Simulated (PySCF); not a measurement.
PySCF input (M06-2X/def2-TZVPD):

```python
from pyscf import gto, scf, dft

mol = gto.M(
    atom='''
    C     0.03298780    0.00617551   -0.64515009
    N    -0.03068425   -0.00588839    0.58046353
    H     0.91618859    0.29402212   -1.22721340
    H    -0.89932567   -0.28985645    1.03486925
    ''',
    basis='def2-tzvpd',
    charge=-1,
    spin=0,
    verbose=4,
)

mf = dft.RKS(mol, xc='m062x').density_fit(auxbasis='def2-universal-jkfit')
mf.grids.level = 4
mf.conv_tol = 1e-9
mf.max_cycle = 100
mf.max_memory = 1500
mf.kernel()
if not mf.converged:
    mf = mf.newton()
    mf.kernel(mf.make_rdm1())
mf.analyze()
```

End of the output:

```
Extra cycle  E= -93.9514032244641  delta_E= -5.8e-12  |g|= 1.94e-06  |ddm|= 0.000379
converged SCF energy = -93.9514032244641
**** SCF Summaries ****
Total Energy =                         -93.951403224464059
Nuclear Repulsion Energy =              28.242634962058332
One-electron Energy =                 -186.115840351039111
Two-electron Energy =                   63.921802164516727
Two-electron Coulomb Energy =           77.106491514902757
DFT Exchange-Correlation Energy =      -13.184689350386030
HOMO-LUMO gap [eV] =                     4.074433601143899
**** MO energy ****
MO #1   energy= -14.4907697217825  occ= 2
MO #2   energy= -10.2870382004889  occ= 2
MO #3   energy= -0.755130168990028 occ= 2
MO #4   energy= -0.426971075183516 occ= 2
MO #5   energy= -0.268994235426128 occ= 2
MO #6   energy= -0.18116278929301  occ= 2
MO #7   energy= -0.150854360362874 occ= 2
MO #8   energy= 0.0493703729840504 occ= 2
MO #9   energy= 0.199103047319318  occ= 0
MO #10  energy= 0.223060118355731  occ= 0
MO #11  energy= 0.277280911031554  occ= 0
MO #12  energy= 0.291467863618368  occ= 0
MO #13  energy= 0.319214727711445  occ= 0
MO #14  energy= 0.334476309295813  occ= 0
MO #15  energy= 0.350600074965911  occ= 0
MO #16  energy= 0.395057790830941  occ= 0
MO #17  energy= 0.409601139382825  occ= 0
MO #18  energy= 0.417738100118226  occ= 0
MO #19  energy= 0.438024317583936  occ= 0
MO #20  energy= 0.446660371057436  occ= 0
MO #21  energy= 0.464602463742565  occ= 0
MO #22  energy= 0.492790163185904  occ= 0
MO #23  energy= 0.498186169615614  occ= 0
MO #24  energy= 0.53908039797327   occ= 0
MO #25  energy= 0.558713357770272  occ= 0
MO #26  energy= 0.574161038174824  occ= 0
MO #27  energy= 0.600718587735333  occ= 0
MO #28  energy= 0.644684976862237  occ= 0
MO #29  energy= 0.661384150586228  occ= 0
MO #30  energy= 0.701674678869199  occ= 0
MO #31  energy= 0.716810757830412  occ= 0
MO #32  energy= 0.744930739249208  occ= 0
MO #33  energy= 0.749098971688818  occ= 0
MO #34  energy= 0.885326760904427  occ= 0
MO #35  energy= 0.932791412415566  occ= 0
MO #36  energy= 0.937159036721146  occ= 0
MO #37  energy= 0.956374708080147  occ= 0
MO #38  energy= 0.997275429060117  occ= 0
MO #39  energy= 1.03127871085633   occ= 0
MO #40  energy= 1.12765085774292   occ= 0
MO #41  energy= 1.12810500020538   occ= 0
MO #42  energy= 1.18775459036548   occ= 0
MO #43  energy= 1.25868913696565   occ= 0
MO #44  energy= 1.40194070074859   occ= 0
MO #45  energy= 1.48484474372403   occ= 0
MO #46  energy= 1.59021172266992   occ= 0
MO #47  energy= 1.69253918989021   occ= 0
MO #48  energy= 1.76807496861716   occ= 0
MO #49  energy= 1.77889073809829   occ= 0
MO #50  energy= 1.84241188729674   occ= 0
MO #51  energy= 1.87545863958809   occ= 0
MO #52  energy= 1.92953313460416   occ= 0
MO #53  energy= 2.04657075024816   occ= 0
MO #54  energy= 2.15670018931878   occ= 0
MO #55  energy= 2.17468339242376   occ= 0
MO #56  energy= 2.30560401216781   occ= 0
MO #57  energy= 2.31124194173199   occ= 0
MO #58  energy= 2.47258677442677   occ= 0
MO #59  energy= 2.58173657286777   occ= 0
MO #60  energy= 2.62188732682526   occ= 0
MO #61  energy= 2.68581111790267   occ= 0
MO #62  energy= 2.8007371805468    occ= 0
MO #63  energy= 2.93890322971568   occ= 0
MO #64  energy= 3.04100667287663   occ= 0
MO #65  energy= 3.060310225021     occ= 0
MO #66  energy= 3.11640534003847   occ= 0
MO #67  energy= 3.2569014860024    occ= 0
MO #68  energy= 3.32495112352114   occ= 0
MO #69  energy= 3.36589562578062   occ= 0
MO #70  energy= 3.38390578937391   occ= 0
MO #71  energy= 3.43432539680623   occ= 0
MO #72  energy= 3.4521601858993    occ= 0
MO #73  energy= 3.61811739145574   occ= 0
MO #74  energy= 3.69455383842069   occ= 0
MO #75  energy= 3.86462624310348   occ= 0
MO #76  energy= 3.93650722586247   occ= 0
MO #77  energy= 4.10392123222108   occ= 0
MO #78  energy= 4.34319346342787   occ= 0
MO #79  energy= 4.40517849987931   occ= 0
MO #80  energy= 4.77182414242376   occ= 0
MO #81  energy= 4.8764285305419    occ= 0
MO #82  energy= 4.9663518963371    occ= 0
MO #83  energy= 5.02047227745724   occ= 0
MO #84  energy= 5.11281785442554   occ= 0
MO #85  energy= 5.272474049768     occ= 0
MO #86  energy= 5.53438359852524   occ= 0
MO #87  energy= 5.53963677387263   occ= 0
MO #88  energy= 5.58642177881149   occ= 0
MO #89  energy= 5.70355747125096   occ= 0
MO #90  energy= 6.04647905487302   occ= 0
MO #91  energy= 22.7625003127128   occ= 0
MO #92  energy= 32.5854320749019   occ= 0
 ** Mulliken pop on meta-lowdin orthogonal AOs  **
 ** Mulliken pop  **
pop of  0 C 1s            1.99995
pop of  0 C 2s            1.27114
pop of  0 C 3s            0.05057
pop of  0 C 4s            0.01524
pop of  0 C 5s            0.01126
pop of  0 C 6s            0.00546
pop of  0 C 2px           1.26852
pop of  0 C 2py           0.78432
pop of  0 C 2pz           1.08935
pop of  0 C 3px           0.01940
pop of  0 C 3py           0.00345
pop of  0 C 3pz           0.01110
pop of  0 C 4px           0.00435
pop of  0 C 4py           0.00153
pop of  0 C 4pz           0.00275
pop of  0 C 3dxy          0.00159
pop of  0 C 3dyz          0.00416
pop of  0 C 3dz^2         0.00418
pop of  0 C 3dxz          0.00421
pop of  0 C 3dx2-y2       0.00281
pop of  0 C 4dxy          0.00062
pop of  0 C 4dyz          0.00102
pop of  0 C 4dz^2         0.00008
pop of  0 C 4dxz          0.00866
pop of  0 C 4dx2-y2       0.00121
pop of  0 C 5dxy          0.00097
pop of  0 C 5dyz          0.00247
pop of  0 C 5dz^2         0.00172
pop of  0 C 5dxz          0.01817
pop of  0 C 5dx2-y2       0.00187
pop of  0 C 4f-3          0.00004
pop of  0 C 4f-2          0.00015
pop of  0 C 4f-1          0.00005
pop of  0 C 4f+0          0.00104
pop of  0 C 4f+1          0.00034
pop of  0 C 4f+2          0.00023
pop of  0 C 4f+3          0.00002
pop of  1 N 1s            1.99996
pop of  1 N 2s            1.38339
pop of  1 N 3s            0.03071
pop of  1 N 4s            0.00953
pop of  1 N 5s            0.01013
pop of  1 N 6s            0.00385
pop of  1 N 2px           1.41365
pop of  1 N 2py           1.27480
pop of  1 N 2pz           1.37367
pop of  1 N 3px           0.00807
pop of  1 N 3py           0.00448
pop of  1 N 3pz           0.00586
pop of  1 N 4px           0.00062
pop of  1 N 4py           0.00028
pop of  1 N 4pz           0.00073
pop of  1 N 3dxy          0.00179
pop of  1 N 3dyz          0.00145
pop of  1 N 3dz^2         0.00528
pop of  1 N 3dxz          0.00247
pop of  1 N 3dx2-y2       0.00273
pop of  1 N 4dxy          0.00055
pop of  1 N 4dyz          0.00048
pop of  1 N 4dz^2         0.00020
pop of  1 N 4dxz          0.00309
pop of  1 N 4dx2-y2       0.00099
pop of  1 N 5dxy          0.00069
pop of  1 N 5dyz          0.00150
pop of  1 N 5dz^2         0.00083
pop of  1 N 5dxz          0.01088
pop of  1 N 5dx2-y2       0.00134
pop of  1 N 4f-3          0.00009
pop of  1 N 4f-2          0.00014
pop of  1 N 4f-1          0.00013
pop of  1 N 4f+0          0.00143
pop of  1 N 4f+1          0.00026
pop of  1 N 4f+2          0.00020
pop of  1 N 4f+3          0.00006
pop of  2 H 1s            0.94736
pop of  2 H 2s            0.01276
pop of  2 H 3s            0.00214
pop of  2 H 2px           0.01211
pop of  2 H 2py           0.00162
pop of  2 H 2pz           0.00127
pop of  2 H 3px           0.02482
pop of  2 H 3py           0.00310
pop of  2 H 3pz           0.00179
pop of  3 H 1s            0.79878
pop of  3 H 2s            0.01667
pop of  3 H 3s            0.00314
pop of  3 H 2px           0.00473
pop of  3 H 2py           0.00304
pop of  3 H 2pz           0.00240
pop of  3 H 3px           0.00751
pop of  3 H 3py           0.00199
pop of  3 H 3pz           0.00443
 ** Mulliken atomic charges  **
charge of    0C =     -0.59400
charge of    1N =     -0.55634
charge of    2H =     -0.00696
charge of    3H =      0.15730

WARN: System has nonzero charge -1; the dipole moment is origin-dependent.
Location of origin: [0. 0. 0.]

Dipole moment(X, Y, Z, Debye):  0.36764,  0.13645,  2.02293
```

This state (charge -1, singlet) is run at the relaxed geometry of the species with charge 0 and multiplicity 2.
